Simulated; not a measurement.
No III, configuration [Rn] 5f14.

Method: scalar-relativistic Kohn-Sham, TASK exchange with Perdew-Wang LDA correlation, spin-polarised, spherical densities, finite nucleus; meta-GGA in the generalised Kohn-Sham scheme; Fermi nuclear charge, rms radius 5.9 fm (estimated from 0.836 A^(1/3) + 0.57 fm); computed with a radial shooting solver on a logarithmic mesh with Libxc functionals.

Energy parts (hartree):
part                       energy
total                 -36543.2633
kinetic                45163.3090
electron-nucleus      -94502.0051
Hartree                13362.5247
exchange-correlation    -567.0919

Orbitals (lengths in bohr, moments of r in powers of bohr):
| orbital | occ. | eigenvalue (hartree) | <r> |
|---|---|---|---|
| 1s | 2 | -5517.232 | 0.01162 |
| 2s | 2 | -1077.179 | 0.04871 |
| 2p | 6 | -857.6089 | 0.04693 |
| 3s | 2 | -281.6209 | 0.1261 |
| 3p | 6 | -221.9417 | 0.1329 |
| 3d | 10 | -178.1164 | 0.1217 |
| 4s | 2 | -76.50471 | 0.2704 |
| 4p | 6 | -57.03438 | 0.2960 |
| 4d | 10 | -40.26471 | 0.3057 |
| 4f | 14 | -23.50136 | 0.2946 |
| 5s | 2 | -18.19099 | 0.5472 |
| 5p | 6 | -11.89497 | 0.6232 |
| 5d | 10 | -6.06433 | 0.7185 |
| 5f | 14 | -0.75558 | 1.036 |
| 6s | 2 | -3.02252 | 1.212 |
| 6p | 6 | -1.56178 | 1.533 |

The highest occupied level is 5f at -20.560 eV. The density falls to 0.001 e/bohr^3 at r = 3.35 bohr.

Empty levels of this run are not shown, since the potential may be unsettled where no density lies.

Time and hardware: the calculation behind this needed 0.36 s of wall time on one thread (processor not recorded).
